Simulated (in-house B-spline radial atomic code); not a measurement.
Ra. Computed with a B-spline radial atomic code. Model: all-electron spherical atom, spin shells full or empty, radial basis limit, no spin-orbit coupling, Breit or QED, empty-state partial waves extrapolated as (l+1/2)^-4, RPA, G0W0 and static COHSEX of the highest shell as one setting changes (uncorrelated shells keep exact exchange).

Without the two-electron picture change, core correlation of heavy ions comes too large.

Given: element Ra; charge 0; filled core Rn; hamiltonian one-electron scalar X2C; mean-field start PBE0; highest l of empty states 9; nuclear rms radius 5.7211 fm; highest mean-field shell 7s.

Shell: 7s 1 1 (electrons up and down).

```json
{"lowest nl shells left uncorrelated": "0", "RPA correlation energy (hartree)": "-7.7356", "G0W0 level (eV)": "-5.424", "G0W0 minus most complete (meV)": "0", "COHSEX level (eV)": "-6.7417", "removal by RPA minus most complete (meV)": "0"}
{"lowest nl shells left uncorrelated": "1", "RPA correlation energy (hartree)": "-7.466", "G0W0 level (eV)": "-5.424", "G0W0 minus most complete (meV)": "0", "COHSEX level (eV)": "-6.7416", "removal by RPA minus most complete (meV)": "0"}
{"lowest nl shells left uncorrelated": "2", "RPA correlation energy (hartree)": "-7.245", "G0W0 level (eV)": "-5.4242", "G0W0 minus most complete (meV)": "-0.1", "COHSEX level (eV)": "-6.742", "removal by RPA minus most complete (meV)": "0.1"}
{"lowest nl shells left uncorrelated": "3", "RPA correlation energy (hartree)": "-6.6079", "G0W0 level (eV)": "-5.424", "G0W0 minus most complete (meV)": "0", "COHSEX level (eV)": "-6.7416", "removal by RPA minus most complete (meV)": "0"}
{"lowest nl shells left uncorrelated": "4", "RPA correlation energy (hartree)": "-6.4055", "G0W0 level (eV)": "-5.4245", "G0W0 minus most complete (meV)": "-0.5", "COHSEX level (eV)": "-6.7431", "removal by RPA minus most complete (meV)": "0.4"}
{"lowest nl shells left uncorrelated": "5", "RPA correlation energy (hartree)": "?", "G0W0 level (eV)": "?", "G0W0 minus most complete (meV)": "?", "COHSEX level (eV)": "?", "removal by RPA minus most complete (meV)": "?"}
{"lowest nl shells left uncorrelated": "6", "RPA correlation energy (hartree)": "-4.7206", "G0W0 level (eV)": "-5.4231", "G0W0 minus most complete (meV)": "0.9", "COHSEX level (eV)": "-6.7404", "removal by RPA minus most complete (meV)": "-0.3"}
{"lowest nl shells left uncorrelated": "7", "RPA correlation energy (hartree)": "?", "G0W0 level (eV)": "?", "G0W0 minus most complete (meV)": "?", "COHSEX level (eV)": "?", "removal by RPA minus most complete (meV)": "?"}
{"lowest nl shells left uncorrelated": "8", "RPA correlation energy (hartree)": "-3.9718", "G0W0 level (eV)": "-5.4256", "G0W0 minus most complete (meV)": "-1.5", "COHSEX level (eV)": "-6.7475", "removal by RPA minus most complete (meV)": "0.3"}
{"lowest nl shells left uncorrelated": "9", "RPA correlation energy (hartree)": "-3.0036", "G0W0 level (eV)": "-5.4219", "G0W0 minus most complete (meV)": "2.1", "COHSEX level (eV)": "-6.7411", "removal by RPA minus most complete (meV)": "-1.1"}
{"lowest nl shells left uncorrelated": "10", "RPA correlation energy (hartree)": "-1.6177", "G0W0 level (eV)": "-5.4085", "G0W0 minus most complete (meV)": "15.6", "COHSEX level (eV)": "-6.7172", "removal by RPA minus most complete (meV)": "-5.5"}
{"lowest nl shells left uncorrelated": "11", "RPA correlation energy (hartree)": "-1.4873", "G0W0 level (eV)": "-5.4115", "G0W0 minus most complete (meV)": "12.6", "COHSEX level (eV)": "-6.7246", "removal by RPA minus most complete (meV)": "-2.9"}
{"lowest nl shells left uncorrelated": "12", "RPA correlation energy (hartree)": "-1.0872", "G0W0 level (eV)": "-5.404", "G0W0 minus most complete (meV)": "20.1", "COHSEX level (eV)": "-6.7123", "removal by RPA minus most complete (meV)": "-6.8"}
{"lowest nl shells left uncorrelated": "13", "RPA correlation energy (hartree)": "-0.37212", "G0W0 level (eV)": "-5.3352", "G0W0 minus most complete (meV)": "88.9", "COHSEX level (eV)": "-6.6062", "removal by RPA minus most complete (meV)": "-38"}
{"lowest nl shells left uncorrelated": "14", "RPA correlation energy (hartree)": "-0.28031", "G0W0 level (eV)": "-5.3268", "G0W0 minus most complete (meV)": "97.3", "COHSEX level (eV)": "-6.5966", "removal by RPA minus most complete (meV)": "-45.1"}
{"lowest nl shells left uncorrelated": "15", "RPA correlation energy (hartree)": "-0.04457", "G0W0 level (eV)": "-5.0196", "G0W0 minus most complete (meV)": "404.4", "COHSEX level (eV)": "-6.1627", "removal by RPA minus most complete (meV)": "-329.3"}
```

What follows for lowest nl shells left uncorrelated = 5?

RPA correlation energy -5.776 hartree; G0W0 level -5.4244 eV; G0W0 minus most complete -0.3 meV; COHSEX level -6.7429 eV; removal by RPA minus most complete 0.1 meV.

What follows for lowest nl shells left uncorrelated = 7?

RPA correlation energy -4.5343 hartree; G0W0 level -5.4256 eV; G0W0 minus most complete -1.6 meV; COHSEX level -6.7469 eV; removal by RPA minus most complete 1.4 meV.

Run times: 16 timed runs behind this needed 4.2 to 32 s of wall time each (median 17 s), on one thread of Arm Neoverse N1. The hosts were shared with other jobs, which can slow a run.
